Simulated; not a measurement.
Effect of the nuclear size on the radium ion Ra12+, [Xe] 4f14 5d8. Method: Dirac Kohn-Sham, relativistic LDA (MacDonald-Vosko exchange, VWN5 correlation), spin-unpolarised, spherical densities, finite nucleus; open shells fill j = l - 1/2 first; Fermi nuclear charge, rms radius 5.7211 fm; computed with a radial shooting solver on a logarithmic mesh with Libxc functionals. The rms radius is varied about that value; shifts are against it.

| rms radius (fm) | total energy shift (eV) | density at nucleus (e/bohr^3) | 1s1/2 shift (meV) | 2s1/2 shift (meV) | 5s1/2 shift (meV) | 5p1/2 shift (meV) | 5d5/2 shift (meV) | 6s1/2 (empty) shift (meV) | 6p1/2 (empty) shift (meV) |
|---|---|---|---|---|---|---|---|---|---|
| 4.8915 | -65.4 | 4.72e+06 | -25500 | -4110 | -63.1 | -2.52 | 2.09 | -18.4 | -0.929 |
| 5.2806 | -35.3 | 4.54e+06 | -13800 | -2220 | -34.1 | -1.36 | 1.13 | -9.96 | -0.503 |
| 5.7211 | 0 | 4.358e+06 | 0.000 | 0.000 | 0.000 | 0.000 | 0.000 | 0.000 | 0.000 |
| 6.1502 | 35.8 | 4.2e+06 | 13900 | 2250 | 34.5 | 1.39 | -1.14 | 10.1 | 0.511 |
| 6.5278 | 68.3 | 4.074e+06 | 26600 | 4290 | 65.8 | 2.65 | -2.18 | 19.2 | 0.977 |

Slopes of the eigenvalues against <r^2> in GHz/fm^2, as finite differences over the two radii next to the reference (eigenvalue slopes, not the field-shift constants of lines): 1s1/2 674000, 2s1/2 109000, 5s1/2 1670, 5p1/2 66.9, 5d5/2 -55.3, 6s1/2 (empty) 487, 6p1/2 (empty) 24.7.

Timing: 5 timed runs behind this needed 0.17 s of wall time each, on one thread (processor not recorded).
